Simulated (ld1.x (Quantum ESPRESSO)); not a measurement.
## LDA (PZ) TM dataset for At (Z = 85), scalar-relativistic all-electron reference.

* Element: astatine (At)
* Generator: ld1.x (Quantum ESPRESSO) 7.5
* Type: norm-conserving Troullier–Martins (Kleinman–Bylander form)
* Functional: LDA (PZ)
* Relativity: scalar-relativistic
* Frozen core: [Xe] 4f14
* Valence charge: 17
* Reference configuration: 5d10 6s2 6p5
* Partial waves: 6p (bound): rc 2.25 bohr; 5d (bound): rc 1.25 bohr; 6s (bound): rc 1.75 bohr
* Local potential: the s channel
* Core correction: Bessel-smoothed model core inside 1.10 bohr

Poles of the logarithmic derivatives, all-electron (AE) and pseudo (PS). s: poles at -0.3 (AE) and -0.3 (PS) Ry. p: poles at 1.7 (AE) and 1.6 (PS) Ry. d: poles at -2.8, 4.8 (AE) and -2.8 (PS) Ry. Test radius 2.46 bohr.

- Cutoffs needed: 90 Ry and 120 Ry (the cutoffs (Ry, on a coarse ladder) from which the occupation-weighted sum of valence levels, in a spherical-Bessel basis at the reference potential, stays within 10 and 1 mRy of its value at 400 Ry)
- Ghost test: no extra level below or beside the all-electron valence levels (p, d, s, f tested) (spherical-Bessel basis up to 400 Ry, 20 bohr box)
- Largest excitation error: -295 meV (all-electron minus pseudo) for 5d9 6s2 6p6, out of 7 test configurations

Run time: the run behind this took 5.9 s of wall time on one thread (processor not recorded).
